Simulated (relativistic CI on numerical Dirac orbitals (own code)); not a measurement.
**Electric-dipole transitions in Ac XLII**

Method of calculation: Dirac-Coulomb-Breit CI, orbitals from a KLI potential per configuration, a model potential for QED, unscaled Slater integrals (own radial code, finite nucleus).

CI space (outside the closed core [Ar] 3d10): 4s2 4p6 4d10 4f2, 4s2 4p6 4d9 4f3, 4s2 4p6 4d10 4f 5s, 4s2 4p5 4d10 4f3, 4s2 4p6 4d10 4f 5p, 4s2 4p6 4d10 5s2, 4s 4p6 4d10 4f3, 4s2 4p6 4d10 5s 5p, 4s2 4p6 4d10 4f 5d, 4s2 4p6 4d9 4f2 5s, 4s2 4p6 4d10 5p2, 4s2 4p6 4d10 5s 5d, 4s2 4p6 4d10 4f 5f, 4s2 4p6 4d9 4f2 5p, 4s2 4p6 4d10 5p 5d, 4s2 4p6 4d10 4f 5g, 4s2 4p6 4d10 4f 6s, 4s2 4p6 4d10 5d2, 4s2 4p6 4d10 4f 6p, 4s2 4p5 4d10 4f2 5s, 4s2 4p6 4d10 4f 6d, 4s2 4p6 4d10 4f 6f, 4s2 4p6 4d10 4f 7s, 4s 4p6 4d10 4f 5s2, 4s2 4p6 4d10 4f 7p, 4s 4p6 4d10 4f2 5s, 4s 4p6 4d10 4f 5p2, 4p6 4d10 4f4, 4p6 4d9 4f5, 4p5 4d10 4f5, 4p6 4d10 4f2 5s2, 4p6 4d9 4f3 5s2, 4p5 4d10 4f3 5s2, 4p6 4d10 4f 5s2 5p, 4p6 4d10 4f 5s2 5d. Double excitations out of closed p, d and f shells are left out; levels of such configurations are missing from the list, as are those of other unlisted configurations, and high levels can miss mixing partners. These lack a partner that the ground configuration has and come out too high: 4s2 4p6 4d9 4f2 5s, 4s2 4p6 4d9 4f2 5p, 4s2 4p5 4d10 4f2 5s.

```tsv
λ vac (Å)	Lower	Upper	A (s⁻¹)	E lower (Ry)	E upper (Ry)
32.165	4s2 4p6 4d10 4f2 3F_2 [2]	4s2 4p6 4d9 4f3 3D°_1 [389]	7.22e+12	0.3028	28.6337
32.434	4s2 4p6 4d10 4f2 3F_3 [5]	4s2 4p6 4d9 4f3 3D°_2 [395]	6.39e+12	1.0319	29.1277
32.495	4s2 4p6 4d10 4f2 3P_2 [8]	4s2 4p6 4d9 4f3 3S°_1 [399]	6.73e+12	1.4652	29.5086
32.609	4s2 4p6 4d10 4f2 1G_4 [4]	4s2 4p6 4d9 4f3 1F°_3 [392]	7.83e+12	1.0139	28.9592
32.617	4s2 4p6 4d10 4f2 3H_4 [1]	4s2 4p6 4d9 4f3 3G°_3 [375]	8.77e+12	0.0000	27.9386
32.726	4s2 4p6 4d10 4f2 3H_5 [3]	4s2 4p6 4d9 4f3 3G°_4 [390]	9.24e+12	0.8476	28.6930
32.808	4s2 4p6 4d10 4f2 3H_6 [7]	4s2 4p6 4d9 4f3 3G°_5 [394]	9.69e+12	1.3507	29.1268
32.826	4s2 4p6 4d10 4f2 1I_6 [11]	4s2 4p6 4d9 4f3 1H°_5 [400]	9.92e+12	1.9957	29.7559
32.974	4s2 4p6 4d10 4f2 3F_2 [2]	4s2 4p6 4d9 4f3 3G°_3 [375]	1.21e+12	0.3028	27.9386
33.122	4s2 4p6 4d10 4f2 3H_6 [7]	4s2 4p6 4d9 4f3 3H°_6 [391]	8.85e+12	1.3507	28.8631
33.133	4s2 4p6 4d10 4f2 1I_6 [11]	4s2 4p6 4d9 4f3 1I°_6 [398]	9.28e+12	1.9957	29.4991
33.144	4s2 4p6 4d10 4f2 3P_2 [8]	4s2 4p6 4d9 4f3 1F°_3 [392]	2.14e+12	1.4652	28.9592
33.213	4s2 4p6 4d10 4f2 3H_5 [3]	4s2 4p6 4d9 4f3 3H°_5 [382]	7.78e+12	0.8476	28.2845
33.216	4s2 4p6 4d10 4f2 3P_1 [9]	4s2 4p6 4d9 4f3 3D°_2 [395]	3.42e+12	1.6928	29.1277
33.384	4s2 4p6 4d10 4f2 3H_4 [1]	4s2 4p6 4d9 4f3 3H°_4 [361]	6.25e+12	0.0000	27.2967
33.407	4s2 4p6 4d10 4f2 3F_4 [10]	4s2 4p6 4d9 4f3 3D°_3 [396]	2.23e+12	1.9373	29.2150
33.416	4s2 4p6 4d10 4f2 1G_4 [4]	4s2 4p6 4d9 4f3 3H°_5 [382]	8.16e+11	1.0139	28.2845
33.431	4s2 4p6 4d10 4f2 3H_4 [1]	4s2 4p6 4d9 4f3 3G°_4 [357]	1.73e+12	0.0000	27.2582
33.602	4s2 4p6 4d10 4f2 3F_3 [5]	4s2 4p6 4d9 4f3 3D°_3 [380]	1.46e+12	1.0319	28.1512
33.625	4s2 4p6 4d10 4f2 1G_4 [4]	4s2 4p6 4d9 4f3 3F°_4 [378]	6.01e+12	1.0139	28.1146
33.635	4s2 4p6 4d10 4f2 3F_4 [10]	4s2 4p6 4d9 4f3 3F°_4 [393]	7.63e+12	1.9373	29.0304
33.666	4s2 4p6 4d10 4f2 3P_2 [8]	4s2 4p6 4d9 4f3 3P°_2 [386]	2.35e+12	1.4652	28.5334
33.686	4s2 4p6 4d10 4f2 3F_2 [2]	4s2 4p6 4d9 4f3 3D°_1 [363]	2.56e+12	0.3028	27.3544
33.804	4s2 4p6 4d10 4f2 3P_2 [12]	4s2 4p6 4d9 4f3 1D°_2 [397]	6.62e+12	2.4306	29.3883
34.022	4s2 4p6 4d10 4f2 3P_2 [12]	4s2 4p6 4d9 4f3 3D°_3 [396]	3.86e+12	2.4306	29.2150
34.032	4s2 4p6 4d10 4f2 3F_3 [5]	4s2 4p6 4d9 4f3 3D°_2 [372]	1.86e+12	1.0319	27.8084
34.148	4s2 4p6 4d10 4f2 3P_2 [8]	4s2 4p6 4d9 4f3 3D°_3 [380]	1.69e+12	1.4652	28.1512
34.235	4s2 4p6 4d10 4f2 3F_3 [5]	4s2 4p6 4d9 4f3 3F°_3 [370]	1.27e+12	1.0319	27.6499
34.244	4s2 4p6 4d10 4f2 3F_4 [10]	4s2 4p6 4d9 4f3 3G°_5 [387]	5.45e+12	1.9373	28.5484
34.288	4s2 4p6 4d10 4f2 3F_2 [2]	4s2 4p6 4d9 4f3 3F°_2 [344]	2.56e+12	0.3028	26.8799
34.337	4s2 4p6 4d10 4f2 3F_3 [5]	4s2 4p6 4d9 4f3 3F°_3 [368]	2.57e+12	1.0319	27.5710
34.485	4s2 4p6 4d10 4f2 3F_2 [2]	4s2 4p6 4d9 4f3 3G°_3 [338]	9.45e+11	0.3028	26.7282
34.548	4s2 4p6 4d10 4f2 3F_2 [2]	4s2 4p6 4d9 4f3 3F°_2 [333]	2.81e+12	0.3028	26.6795
34.592	4s2 4p6 4d10 4f2 3P_2 [8]	4s2 4p6 4d9 4f3 3D°_2 [372]	3.20e+12	1.4652	27.8084
34.653	4s2 4p6 4d10 4f2 3H_5 [3]	4s2 4p6 4d9 4f3 1H°_5 [355]	7.40e+11	0.8476	27.1446
34.714	4s2 4p6 4d10 4f2 1I_6 [11]	4s2 4p6 4d9 4f3 3I°_7 [381]	4.22e+12	1.9957	28.2467
34.746	4s2 4p6 4d10 4f2 3F_3 [5]	4s2 4p6 4d9 4f3 3G°_4 [357]	1.66e+12	1.0319	27.2582
34.871	4s2 4p6 4d10 4f2 3F_2 [2]	4s2 4p6 4d9 4f3 3G°_3 [323]	2.30e+12	0.3028	26.4351
34.873	4s2 4p6 4d10 4f2 1G_4 [4]	4s2 4p6 4d9 4f3 1H°_5 [355]	3.20e+12	1.0139	27.1446
35.156	4s2 4p6 4d10 4f2 3H_5 [3]	4s2 4p6 4d9 4f3 3I°_6 [341]	8.76e+11	0.8476	26.7683
35.225	4s2 4p6 4d10 4f2 3H_6 [7]	4s2 4p6 4d9 4f3 1K°_7 [356]	2.61e+12	1.3507	27.2203
35.267	4s2 4p6 4d10 4f2 3H_5 [3]	4s2 4p6 4d9 4f3 3I°_6 [334]	2.50e+12	0.8476	26.6865
35.399	4s2 4p6 4d10 4f2 3H_6 [7]	4s2 4p6 4d9 4f3 3I°_7 [354]	8.70e+11	1.3507	27.0934
36.314	4s2 4p6 4d10 4f2 3H_4 [1]	4s2 4p6 4d9 4f3 3I°_5 [255]	3.01e+12	0.0000	25.0944
39.776	4s2 4p6 4d10 4f2 3H_4 [1]	4s2 4p6 4d9 4f3 3I°_5 [140]	3.92e+11	0.0000	22.9097
```

Terms are leading LS components. Brackets give the number of a level in order of energy, since labels repeat. The list gives strong lines, with weight on those to low levels, without lines whose two gauges differ by over a factor of 2.5, among the lowest 400 of 5842 levels, so that lines to higher ones, which can be the strongest, are missing. Levels whose partners in the same complex of configurations lie outside the list can be far off, and so can their lines. Rates are taken at the computed energies, electric ones in the length gauge.

At this charge energies of transitions that change n are usually good to better than 1 %, and those within a shell (Δn = 0) to a few per cent.

LS names give the leading component of a level, which can be under half, so a name can repeat, a term be missing and a line seem to break the LS rules.

The calculation behind this needed 7.8 s on one thread of Arm Neoverse V1. The host was shared, so the time is rough.
